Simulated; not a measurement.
Two isomers of C2H7BZn: A = `[BH2][Zn][CH2]C`, B = `BC[CH2][ZnH]`.

Gas-phase electronic energies from the program, PBE0-D4/def2-TZVP geometries. CCSD(T)/CBS is the MP2 limit (def2-TZVPP, def2-QZVPP) plus CCSD(T) − MP2 in def2-TZVPP, frozen cores. DFT in def2-TZVPP. B3LYP here is the variant with VWN-RPA as its local correlation; programs differ in this. Scalar relativity is left out up to krypton. One conformer a species, not always the lowest.

(1) Which is lower in electronic energy at CCSD(T)/CBS, and by how much? (Best estimate.)

(2) Give E(B) − E(A) in kJ/mol with PBE0-D4, ωB97M-V, CCSD(T)/def2-TZVPP, PBE-D4, B3LYP, B3LYP-D4, B2PLYP. (An estimate is asked.)

Largest T1 diagnostic: 0.014.

Results:

(1) The program gave: B, by 25.5 kJ/mol.

(2) The program gave: PBE0-D4 -30.9, ωB97M-V -32.1, CCSD(T)/def2-TZVPP -27.5, PBE-D4 -30.1, B3LYP -24.7, B3LYP-D4 -30.1, B2PLYP -26.8. None reverses the order clearly.

The D4 term adds −5.4 kJ/mol with B3LYP and −2.8 kJ/mol with PBE0; it sums over pairs of atoms, weighted by their polarisabilities, and B3LYP, whose exchange is more repulsive, gets the larger term.

Wall-clock times of runs on species here (11 atoms): PBE-D4/def2-TZVPP single point (2 runs), 2.2 to 2.4 s each; PBE0-D4/def2-TZVP relaxation (2 runs), 39 to 50 s each. They ran on 4 threads of AMD EPYC 7B13 or Arm Neoverse V2. The hosts were shared, and the program was a development build.
